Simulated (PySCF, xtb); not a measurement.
Al(Me)(OH)2(SH2) (CH₇AlO₂S), SMILES S.[CH3][Al]([OH])[OH] (of its parts, which are bonded in the computed structure), neutral, multiplicity 1. Other conformers were not sampled.

Harmonic wavenumbers (cm⁻¹) from GFN2-xTB (xtb 6.7.1) at its own minimum, in rising order: 81, 91, 103, 126, 156, 169, 198, 243, 274, 318, 337, 359, 387, 402, 567, 607, 630, 793, 908, 1136, 1334, 1479, 1489, 2452, 2463, 2970, 2978, 2989, 3803, 3813.

Q: What does PBE-D3(BJ)/def2-SVP (PySCF) give at its own minimum? (An estimate is asked for; the answer gives what the named calculation found.)

A: 84, 97, 126, 156, 166, 209, 260, 276, 283, 373, 421, 555, 586, 612, 638, 655, 683, 791, 846, 1167, 1174, 1380, 1381, 2113, 2621, 2965, 3059, 3066, 3779, 3814. Paired by order, the mean absolute difference is 76 cm⁻¹ and the zero-point energies are 48.1 and 49.1 kcal/mol.
